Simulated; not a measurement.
The numbers below are computed, except where a source is named.
All-electron atom: Cn in [Hg] 5f14 6p4 6d10 7s2 7d2 (a chosen configuration; the ground configuration is not known).

Code: a radial shooting solver on a logarithmic mesh with Libxc functionals. Model: scalar-relativistic Kohn-Sham, XLYP, spin-polarised, spherical densities, point nucleus; open shells are filled with parallel spins first (spin-orbit coupling, left out, can overturn this in heavy ions).

Energy parts (hartree):
total: -47068.8709
kinetic: 63579.3345
electron-nucleus: -126608.1274
Hartree: 16647.6348
exchange-correlation: -687.7129

Orbitals (lengths in bohr, moments of r in powers of bohr):
| orbital | occ. | eigenvalue (hartree) | <r> | <1/r> | <r^4> |
|---|---|---|---|---|---|
| 1s up | 1 | -7123.712 | 0.009711 | 192.6 | 6.050e-08 |
| 1s down | 1 | -7123.705 | 0.009711 | 192.6 | 6.050e-08 |
| 2s up | 1 | -1451.367 | 0.04088 | 45.25 | 7.370e-06 |
| 2s down | 1 | -1451.363 | 0.04088 | 45.25 | 7.370e-06 |
| 2p up | 3 | -1080.564 | 0.04156 | 31.38 | 9.216e-06 |
| 2p down | 3 | -1080.559 | 0.04156 | 31.38 | 9.216e-06 |
| 3s up | 1 | -388.9709 | 0.1070 | 16.00 | 0.0002641 |
| 3s down | 1 | -388.9666 | 0.1070 | 16.00 | 0.0002641 |
| 3p up | 3 | -290.3074 | 0.1173 | 12.28 | 0.0004017 |
| 3p down | 3 | -290.3032 | 0.1173 | 12.28 | 0.0004017 |
| 3d up | 5 | -232.3864 | 0.1083 | 11.04 | 0.0003247 |
| 3d down | 5 | -232.3822 | 0.1083 | 11.04 | 0.0003247 |
| 4s up | 1 | -111.3953 | 0.2284 | 6.962 | 0.004944 |
| 4s down | 1 | -111.3890 | 0.2284 | 6.962 | 0.004944 |
| 4p up | 3 | -79.58104 | 0.2578 | 5.580 | 0.008213 |
| 4p down | 3 | -79.57476 | 0.2578 | 5.580 | 0.008212 |
| 4d up | 5 | -57.54846 | 0.2663 | 4.989 | 0.01001 |
| 4d down | 5 | -57.54175 | 0.2663 | 4.989 | 0.01000 |
| 4f up | 7 | -37.08908 | 0.2528 | 4.628 | 0.009103 |
| 4f down | 7 | -37.08270 | 0.2528 | 4.628 | 0.009101 |
| 5s up | 1 | -29.29522 | 0.4509 | 3.288 | 0.07160 |
| 5s down | 1 | -29.28220 | 0.4510 | 3.287 | 0.07160 |
| 5p up | 3 | -18.74303 | 0.5246 | 2.658 | 0.1338 |
| 5p down | 3 | -18.73144 | 0.5245 | 2.658 | 0.1336 |
| 5d up | 5 | -10.72973 | 0.5920 | 2.269 | 0.2298 |
| 5d down | 5 | -10.71518 | 0.5915 | 2.271 | 0.2287 |
| 6s up | 1 | -5.78018 | 0.9176 | 1.497 | 1.223 |
| 6s down | 1 | -5.72699 | 0.9164 | 1.501 | 1.220 |
| 5f up | 7 | -3.40124 | 0.7066 | 1.833 | 0.5561 |
| 5f down | 7 | -3.37538 | 0.7047 | 1.838 | 0.5498 |
| 6p up | 3 | -2.91993 | 1.146 | 1.150 | 3.091 |
| 6p down | 1 | -2.85975 | 1.149 | 1.147 | 3.140 |
| 6d up | 5 | -0.84561 | 1.575 | 0.8192 | 12.93 |
| 6d down | 5 | -0.80695 | 1.596 | 0.8075 | 13.78 |
| 7s up | 1 | -0.75599 | 2.170 | 0.5911 | 41.09 |
| 7s down | 1 | -0.74598 | 2.183 | 0.5863 | 42.02 |
| 7d up | 2 | -0.04184 | 6.760 | 0.1805 | 4714 |

The highest occupied level is 7d up at -1.139 eV. Spin moment in Bohr magnetons: 4.

Timing: the run behind this took 0.47 s of wall time on one thread (processor not recorded).
